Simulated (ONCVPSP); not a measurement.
**actinium (Ac), ONCV: configuration errors across variants**

actinium, optimised norm-conserving Vanderbilt (ONCV), made with ONCVPSP 4.0.1 (LDA (Perdew-Zunger), scalar-relativistic). Core [Xe] 4f14 5d10, reference 6s2 6p6 6d1 7s2. Waves: 6s+7s: rc 2.30 bohr, ncon 4, nbas 8, qcut 4.2 1/bohr, 2 projectors; 6p: rc 2.80 bohr, ncon 3, nbas 7, qcut 3.9 1/bohr, 2 projectors, debl 0.5 Ha; 6d: rc 3.15 bohr, ncon 4, nbas 9, qcut 3.1 1/bohr, 2 projectors, debl 0.9 Ha; f scattering state at 0.21 Ha: rc 2.95 bohr, ncon 4, nbas 7, qcut 4.3 1/bohr, 1 projector. Local part: polynomial inside 1.90 bohr (lpopt 5, dvloc0 0 Ha). Core correction: polynomial model core, fcfact 0.2.

In the p channel the program set the typed energies aside and used -0.744, 0.250 Ha. In the f channel the program set the typed energies aside and used -0.004 Ha.

All-electron excitation energies from the reference (eV): (1) 6s2 6p6 6d1 7s1 6.459; (2) 6s2 6p6 6d1 7s0 17.986; (3) 6s2 6p6 6d2 7s0 7.828.

1 further variants failed, have other tests or another functional or relativity, and are left out.

A true bound ghost makes a file unfit for plane-wave use even where its test errors are small: the radial tests pick states by their node count and pass the ghost by.

Errors AE − PS in meV (a dash: test not solved or not reliable):

```tsv
change	(1)	(2)	(3)	bound ghosts	GHOST(+) flags above zero
base	-2.4	-8.7	-15	none	s
core correction Teter function, fcfact 6, rcfact 1.75	-4.4	-26	-27	none	s
f: qcut 4	-2.4	-8.7	-15	none	s
s: ncon 5, nbas 9	-2.2	-7.2	-13	none	s
```

Task: Give the same row for: local potential polynomial inside 1.90 bohr (lpopt 5, dvloc0 8 Ha).

Result: -2.5, -8.8, -16; bound ghosts: d; GHOST(+) flags above zero: none.

Run times: 4 timed runs behind this needed 5.6 to 5.8 s of wall time each, on one thread (processor not recorded).
